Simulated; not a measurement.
# Abstraction of H: C2H4F2Si + C2H7O2Si → C2H3F2Si + C2H8O2Si

Gas-phase species: C2H4F2Si `C=C[SiH](F)F`, singlet; C2H7O2Si `CO[SiH]OC`, doublet; C2H3F2Si `[H]/[C]=C\[SiH](F)F`, doublet; C2H8O2Si `CO[SiH2]OC`, singlet. A radical takes H: the energy is the difference in strength between the C–H bond broken and the Si–H bond made.

Shapes, held fixed at every level: PBE0-D4/def2-TZVP. Flexible molecules stand in one conformer, not always the lowest. Programs: an electronic-structure code. Electronic energies: no zero-point or thermal term.

```json
{"level": "HF/def2-TZVPP", "kind": "Hartree–Fock", "ΔE (kJ/mol)": "+28.3", "core time (sum over the molecules)": "–"}
{"level": "PBE-D4/def2-TZVPP", "kind": "GGA", "ΔE (kJ/mol)": "+69.5", "core time (sum over the molecules)": "36 s"}
{"level": "B3LYP-D4/def2-TZVPP", "kind": "global hybrid", "ΔE (kJ/mol)": "+59.7", "core time (sum over the molecules)": "62 s"}
{"level": "PBE0-D4/def2-TZVPP", "kind": "global hybrid", "ΔE (kJ/mol)": "+64.1", "core time (sum over the molecules)": "46 s"}
{"level": "wB97M-V/def2-TZVPP", "kind": "range-separated hybrid", "ΔE (kJ/mol)": "+53.5", "core time (sum over the molecules)": "2.4 min"}
{"level": "wB97X-V/def2-TZVPP", "kind": "range-separated hybrid", "ΔE (kJ/mol)": "+55.2", "core time (sum over the molecules)": "1.8 min"}
{"level": "B2PLYP/def2-TZVPP", "kind": "double hybrid", "ΔE (kJ/mol)": "+58.2", "core time (sum over the molecules)": "76 s"}
```

B2PLYP/def2-TZVPP gives ΔE = +58.2 kJ/mol; the levels span +28.3 to +69.5. The median of the levels is +58.2. No measured value is set beside it here. Spin contamination: C2H3F2Si (⟨S²⟩ up to 0.92). Open shells run unrestricted. Core time is wall time times threads, on shared x86 and Arm servers, and rough.

Run times: 31 timed runs behind this (inputs of 8 to 13 atoms) needed 1.3 s to 10 min of wall time each (median 8.5 s), on 2 to 4 threads of AMD EPYC 7R13 or Intel Xeon Platinum 8259CL (where recorded), plus one NVIDIA H100 GPU for one of the runs. Among them: PBE-D4/def2-TZVPP single point (4 runs), 1.3 to 5.5 s each on 2 to 4 threads; PBE0-D4/def2-TZVP vibrational analysis (3 runs), 59 s to 3.5 min each on 2 to 4 threads. The times give a sense of scale, and aren't a controlled comparison. Some hosts and some GPUs were shared, and the program was a development build.
